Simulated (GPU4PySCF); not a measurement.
Cr(Bz)2 (C₁₂H₁₂Cr), SMILES [Cr].c1ccccc1.c1ccccc1 (of its parts, which are bonded in the computed structure), neutral, multiplicity 1. Atoms are numbered in the order given.

```xyz
25

Cr     0.0000     0.0000     0.0000
C     -0.7073     1.2251     1.6045
C     -1.4146     0.0000     1.6045
C     -0.7073    -1.2251     1.6045
C      0.7073    -1.2251     1.6045
C      1.4146     0.0000     1.6045
C      0.7073     1.2251     1.6045
H     -1.2491     2.1634     1.5522
H     -2.4981     0.0000     1.5522
H     -1.2491    -2.1634     1.5522
H      1.2491    -2.1634     1.5522
H      2.4981     0.0000     1.5522
H      1.2491     2.1634     1.5522
C      0.7073    -1.2251    -1.6045
C     -0.7073    -1.2251    -1.6045
C     -1.4146     0.0000    -1.6045
C     -0.7073     1.2251    -1.6045
C      0.7073     1.2251    -1.6045
C      1.4146     0.0000    -1.6045
H      1.2491    -2.1634    -1.5522
H     -1.2491    -2.1634    -1.5522
H     -2.4981     0.0000    -1.5522
H     -1.2491     2.1634    -1.5522
H      1.2491     2.1634    -1.5522
H      2.4981     0.0000    -1.5522
```
Charge 0, spin multiplicity 1.

Geometry: r2SCAN-D4/def2-TZVP. The spin state was assumed, not searched. The isomer is the one that the SMILES or the coordinates give; other isomers of the formula were not compared.

Two levels are set side by side: PBE/pcSseg-1 (GPU4PySCF) and PBE0/pcSseg-1 (GPU4PySCF). GIAO shifts against TMS (¹H), TMS (¹³C) at the same level; non-relativistic, no solvent, atoms listed together averaged. Differences are taken from unrounded values.

| quantity | PBE |
|---|---|
| δ(¹³C) of C2, C3, C4, C5, C6, C7, C14, C15, C16, C17, C18, C19 (ppm) | 80.6 |
| δ(¹H) of H8, H9, H10, H11, H12, H13, H20, H21, H22, H23, H24, H25 (ppm) | 4.09 |

Problem. These are the PBE values. What does PBE0 give? (Estimate from the structure and the level; the computed values follow.)

Solution. 
```csv
quantity,PBE0,PBE minus PBE0
"δ(¹³C) of C2, C3, C4, C5, C6, C7, C14, C15, C16, C17, C18, C19 (ppm)",79.4,1.2
"δ(¹H) of H8, H9, H10, H11, H12, H13, H20, H21, H22, H23, H24, H25 (ppm)",4.15,-0.06
```

Here PBE gives about what the other level gives.
